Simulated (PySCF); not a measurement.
PySCF input for Al(Cl)2(OH)(MeCN) (C₂H₄AlCl₂NO), SMILES CC#N.[OH][Al]([Cl])[Cl] (of its parts, which are bonded in the computed structure), neutral, multiplicity 1, PBE-D3(BJ)/def2-SVP. Coordinates come from a PBE-D3(BJ)/def2-SVP optimisation. One conformer was computed; it need not be the lowest.

```python
import numpy as np
from pyscf import gto, scf, dft, df
from pyscf.hessian import thermo

mol = gto.M(
    atom='''
    Al    0.53168633    0.21486997   -0.57357513
    Cl    1.06999080    1.91892495    0.60006399
    Cl    1.66868011   -1.54358069   -0.14221108
    O    -0.02912140    0.46399648   -2.18808100
    H     0.59493608    0.72123134   -2.88391110
    C    -3.44820042   -0.90737282    1.45194300
    C    -2.21468821   -0.55114912    0.78479081
    N    -1.22115606   -0.26521557    0.25214552
    H    -3.36844507   -1.93171029    1.86759577
    H    -4.28924254   -0.87275421    0.73115874
    H    -3.64818063   -0.19526006    2.27736066
    ''',
    basis='def2-SVP',
    charge=0,
    spin=0,
    max_memory=1600,
    verbose=3,
)
mf = dft.RKS(mol, xc='pbe').density_fit(auxbasis='def2-universal-jkfit')
mf.disp = 'd3bj'
mf.grids.level = 3
mf.conv_tol = 1e-11
mf.max_cycle = 100
mf.kernel()

# [left out here: the lines that compute and print the analytic Hessian (its translational invariance restored by hand, since the grid's response is missing), thermochemistry and intensities]
```

Output:

```
converged SCF energy = -1370.36551686829

WARN: DFTD3 does not support analytical Hessian, using finite difference


WARN: Mole.unit (angstrom) is changed to Bohr

Mode                                 0                   1                   2
Irrep
Freq [cm^-1]                       22.1580             38.8379             51.2358
Reduced mass [au]                   1.0170              6.4660              5.4842
Force const [Dyne/A]                0.0003              0.0057              0.0085
Char temp [K]                      31.8805             55.8791             73.7169
Normal mode                   x     y     z       x     y     z       x     y     z
       0  Al                 0.00 -0.00 -0.00    0.01 -0.03 -0.01   -0.01 -0.01  0.03
       1  Cl                -0.00  0.00 -0.01   -0.07 -0.03  0.04    0.05  0.01 -0.02
       2  Cl                 0.00  0.00  0.01    0.08  0.01 -0.04    0.05  0.02 -0.02
       3   O                 0.00 -0.01 -0.00    0.00 -0.02 -0.00   -0.11 -0.03  0.06
       4   H                 0.00 -0.01 -0.00    0.02 -0.09 -0.02   -0.15 -0.03  0.03
       5   C                -0.00 -0.00 -0.00   -0.02  0.14  0.03   -0.09  0.01 -0.11
       6   C                 0.00 -0.00 -0.00   -0.01  0.03  0.01   -0.03 -0.01  0.01
       7   N                 0.00 -0.00  0.00    0.01 -0.05 -0.01    0.02 -0.01  0.08
       8   H                -0.21 -0.21 -0.49   -0.09  0.15  0.07   -0.15 -0.00 -0.11
       9   H                -0.09  0.55  0.13   -0.03  0.17  0.04   -0.02  0.03 -0.18
      10   H                 0.29 -0.33  0.36    0.03  0.19  0.00   -0.15 -0.00 -0.11
Mode                                 3                   4                   5
Irrep
Freq [cm^-1]                       95.9542            135.0914            181.4923
Reduced mass [au]                   1.1663             16.1511              4.4964
Force const [Dyne/A]                0.0063              0.1737              0.0873
[...]
       6   C                -0.09 -0.02  0.01   -0.03  0.02 -0.11    0.01 -0.07 -0.02
       7   N                -0.10 -0.02 -0.00   -0.04  0.02 -0.12    0.01 -0.08 -0.02
       8   H                -0.05 -0.02  0.06    0.13  0.02  0.04   -0.09  0.05  0.06
       9   H                -0.10 -0.04  0.09   -0.05 -0.04  0.14   -0.01  0.07  0.01
      10   H                -0.04 -0.02  0.06    0.14  0.02  0.04    0.06  0.09 -0.03
Mode                                 9                  10                  11
Irrep
Freq [cm^-1]                      350.5640            405.3552            406.1481
Reduced mass [au]                   8.5877              4.3036              4.4992
Force const [Dyne/A]                0.6218              0.4166              0.4373
Char temp [K]                     504.3836            583.2159            584.3567
Normal mode                   x     y     z       x     y     z       x     y     z
       0  Al                 0.09  0.03 -0.08   -0.00  0.00  0.00   -0.03 -0.01  0.01
       1  Cl                 0.01  0.03  0.03   -0.01 -0.01 -0.01    0.01  0.02  0.01
       2  Cl                 0.02 -0.04  0.02    0.01 -0.01  0.00    0.02 -0.02  0.00
       3   O                -0.03  0.01 -0.05   -0.00  0.00  0.00   -0.01 -0.00 -0.01
       4   H                -0.14  0.01 -0.15   -0.01  0.04  0.01    0.00 -0.00  0.01
       5   C                -0.08 -0.02  0.04   -0.00  0.02  0.00    0.00  0.00 -0.02
       6   C                -0.06 -0.02  0.04    0.03 -0.19 -0.04    0.10 -0.01  0.16
       7   N                -0.06 -0.02  0.02   -0.03  0.16  0.03   -0.07  0.01 -0.13
       8   H                -0.09 -0.02  0.04   -0.23  0.06  0.14   -0.16 -0.02 -0.06
       9   H                -0.08 -0.02  0.04   -0.01  0.13  0.02    0.18  0.08 -0.24
      10   H                -0.09 -0.03  0.04    0.18  0.18 -0.09   -0.18 -0.02 -0.05
Mode                                12                  13                  14
Irrep
Freq [cm^-1]                      431.3682            560.4063            609.8458
Reduced mass [au]                  13.9827             28.5328              1.2939
Force const [Dyne/A]                1.5330              5.2796              0.2835
Char temp [K]                     620.6428            806.2999            877.4323
Normal mode                   x     y     z       x     y     z       x     y     z
       0  Al                 0.11  0.01  0.02   -0.03  0.15  0.03   -0.05 -0.01 -0.01
       1  Cl                -0.02 -0.06 -0.04   -0.01 -0.05 -0.03    0.00  0.01  0.00
       2  Cl                -0.04  0.06 -0.02    0.03 -0.05  0.01    0.01 -0.00  0.00
       3   O                 0.02 -0.02  0.09    0.00 -0.01 -0.00    0.09  0.01  0.04
       4   H                -0.13 -0.01 -0.04   -0.00  0.01  0.00   -0.65  0.01 -0.58
       5   C                -0.02 -0.01  0.01   -0.00  0.00  0.00    0.00  0.00 -0.00
       6   C                 0.01 -0.01  0.05   -0.00  0.01  0.00   -0.00  0.00 -0.00
       7   N                -0.04  0.00 -0.04    0.00 -0.02 -0.00    0.01 -0.00  0.01
       8   H                -0.07 -0.01  0.00    0.01  0.00 -0.01    0.01  0.00 -0.00
       9   H                 0.02  0.01 -0.04    0.00 -0.00 -0.00   -0.00 -0.00  0.00
      10   H                -0.07 -0.01  0.00   -0.01 -0.00  0.00    0.01  0.00 -0.00
Mode                                15                  16                  17
Irrep
Freq [cm^-1]                      837.3909            980.9574            991.3011
Reduced mass [au]                   7.3304              4.0140              1.4907
Force const [Dyne/A]                3.0286              2.2758              0.8631
Char temp [K]                    1204.8190           1411.3793           1426.2616
Normal mode                   x     y     z       x     y     z       x     y     z
       0  Al                 0.04 -0.02  0.12    0.01  0.00 -0.01    0.00 -0.00 -0.00
       1  Cl                -0.00 -0.01 -0.01    0.00  0.00  0.00   -0.00 -0.00  0.00
       2  Cl                -0.00  0.01 -0.00    0.00 -0.00  0.00    0.00 -0.00 -0.00
       3   O                -0.04  0.03 -0.16    0.00  0.00  0.00   -0.00 -0.00  0.00
       4   H                -0.15  0.03 -0.26   -0.00  0.00 -0.00    0.00 -0.00 -0.00
       5   C                 0.00  0.00 -0.00    0.15  0.04 -0.09    0.02 -0.13 -0.03
       6   C                -0.00 -0.00  0.00   -0.08 -0.03  0.05   -0.02  0.10  0.02
       7   N                -0.00 -0.00 -0.00   -0.13 -0.04  0.07    0.00 -0.02 -0.00
       8   H                 0.00 -0.00 -0.00    0.23  0.05 -0.10   -0.39  0.00  0.35
       9   H                 0.01  0.00 -0.00    0.18  0.06 -0.12   -0.05  0.31  0.07
      10   H                 0.00  0.00 -0.00    0.23  0.07 -0.10    0.34  0.27 -0.28
Mode                                18                  19                  20
Irrep
Freq [cm^-1]                      992.6838           1327.3096           1375.1419
Reduced mass [au]                   1.4988              1.3033              1.0360
Force const [Dyne/A]                0.8702              1.3528              1.1543
Char temp [K]                    1428.2510           1909.7030           1978.5231
Normal mode                   x     y     z       x     y     z       x     y     z
       0  Al                -0.00 -0.00  0.00    0.00  0.00 -0.00    0.00 -0.00 -0.00
       1  Cl                -0.00 -0.00 -0.00    0.00  0.00  0.00    0.00  0.00 -0.00
       2  Cl                -0.00  0.00 -0.00    0.00 -0.00 -0.00   -0.00 -0.00  0.00
       3   O                -0.00  0.00 -0.00    0.00  0.00 -0.00   -0.00  0.00  0.00
       4   H                 0.00 -0.00  0.00    0.00  0.00 -0.00   -0.00  0.00  0.00
       5   C                -0.07  0.01 -0.11    0.12  0.03 -0.07   -0.01  0.04  0.01
       6   C                 0.06 -0.01  0.09   -0.01 -0.00  0.00   -0.00  0.03  0.01
       7   N                -0.00  0.00 -0.02   -0.02 -0.00  0.01    0.00 -0.00 -0.00
       8   H                 0.34  0.14  0.12   -0.47  0.08  0.16   -0.47 -0.07 -0.15
       9   H                -0.45 -0.15  0.34   -0.28 -0.14  0.39    0.11 -0.65 -0.16
      10   H                 0.38 -0.07  0.07   -0.41 -0.27  0.07    0.48 -0.01  0.16
Mode                                21                  22                  23
Irrep
Freq [cm^-1]                     1375.5359           2369.9858           2986.9063
Reduced mass [au]                   1.0361             12.6284              1.0350
Force const [Dyne/A]                1.1550             41.7916              5.4403
Char temp [K]                    1979.0899           3409.8818           4297.4931
Normal mode                   x     y     z       x     y     z       x     y     z
       0  Al                 0.00 -0.00  0.00   -0.00 -0.00  0.00   -0.00 -0.00  0.00
       1  Cl                -0.00  0.00 -0.00   -0.00 -0.00 -0.00    0.00  0.00  0.00
       2  Cl                -0.00 -0.00 -0.00   -0.00  0.00  0.00    0.00 -0.00 -0.00
       3   O                 0.00  0.00 -0.00   -0.00 -0.00  0.00    0.00  0.00 -0.00
       4   H                 0.00 -0.00 -0.00    0.00 -0.00  0.00    0.00  0.00 -0.00
       5   C                -0.02  0.00 -0.03    0.02  0.01 -0.01   -0.04 -0.01  0.02
       6   C                -0.01  0.00 -0.03   -0.19 -0.05  0.10   -0.00 -0.00  0.00
       7   N                 0.00 -0.00  0.00    0.14  0.04 -0.08    0.00  0.00 -0.00
       8   H                 0.02  0.25  0.58    0.01 -0.00 -0.01   -0.04  0.53 -0.21
       9   H                 0.25  0.14 -0.32    0.01  0.00 -0.01    0.42 -0.02  0.37
      10   H                 0.10 -0.46  0.40    0.01  0.01 -0.00    0.10 -0.37 -0.42
Mode                                24                  25                  26
Irrep
Freq [cm^-1]                     3088.6986           3089.8753           3818.9659
Reduced mass [au]                   1.1045              1.1045              1.0673
Force const [Dyne/A]                6.2084              6.2129              9.1716
Char temp [K]                    4443.9496           4445.6426           5494.6417
Normal mode                   x     y     z       x     y     z       x     y     z
       0  Al                -0.00  0.00  0.00    0.00  0.00 -0.00    0.00  0.00  0.00
       1  Cl                 0.00 -0.00 -0.00   -0.00 -0.00 -0.00    0.00  0.00  0.00
       2  Cl                 0.00 -0.00  0.00   -0.00  0.00 -0.00    0.00 -0.00  0.00
       3   O                 0.00 -0.00 -0.00    0.00  0.00 -0.00    0.04  0.02 -0.05
       4   H                -0.00  0.00  0.00   -0.00 -0.00  0.00   -0.61 -0.26  0.71
       5   C                 0.01 -0.09 -0.02   -0.04  0.01 -0.08    0.00 -0.00  0.00
       6   C                 0.00 -0.00 -0.00   -0.00  0.00 -0.00   -0.00 -0.00  0.00
       7   N                 0.00 -0.00 -0.00   -0.00  0.00 -0.00    0.00  0.00 -0.00
       8   H                -0.05  0.61 -0.26    0.02 -0.36  0.14   -0.00  0.00 -0.00
       9   H                 0.01 -0.01  0.00    0.59 -0.02  0.50   -0.00 -0.00  0.00
      10   H                -0.12  0.43  0.51   -0.08  0.25  0.27   -0.00 -0.00 -0.00
temperature 298.1500 [K]
pressure 101325.00 [Pa]
Rotational constants [GHz] 1.46206 0.88501 0.73680
Symmetry number 1
Zero-point energy (ZPE) 0.06184 [Eh]   162367.420 [J/mol]
                           tot       elec      trans        rot        vib
Entropy [J/mol/K]       452.255      0.000    171.721    126.361    154.173
Cv [J/mol/K]            139.226      0.000     12.472     12.472    114.283
Cp [J/mol/K]            147.541      0.000     20.786     12.472    114.283
Internal energy [J/mol]                      3718.434   3718.434 183457.287
Internal energy [Eh]   -1370.29281  -1370.36552
Enthalpy [J/mol]                             6197.391   3718.434 183457.287
Enthalpy [Eh]          -1370.29186
Gibbs free energy [J/mol]                  -45001.340 -33956.005 137490.561
Gibbs free energy [Eh] -1370.34322
mode   freq/cm-1   IR/(km/mol)
   1       22.16         0.000
   2       38.84         0.639
   3       51.24         4.530
   4       95.95        77.496
   5      135.09         2.204
   6      181.49        23.602
   7      185.49        28.317
   8      215.44         3.852
   9      221.57        18.138
  10      350.56        48.904
  11      405.36         0.038
  12      406.15         4.439
  13      431.37        52.800
  14      560.41       170.799
  15      609.85       206.000
  16      837.39        85.147
  17      980.96         4.002
  18      991.30         7.258
  19      992.68         8.885
  20     1327.31         4.556
  21     1375.14        16.233
  22     1375.54        15.853
  23     2369.99        71.294
  24     2986.91         3.757
  25     3088.70         6.823
  26     3089.88         6.648
  27     3818.97        70.403
max |gradient| / (hartree/bohr): 7.796703297634525e-05
APT charges: [ 1.7326 -0.6065 -0.6064 -0.854   0.2792 -0.097   0.3081 -0.4102  0.0832
  0.0878  0.0832]
```

The calculation finished and met its thresholds.
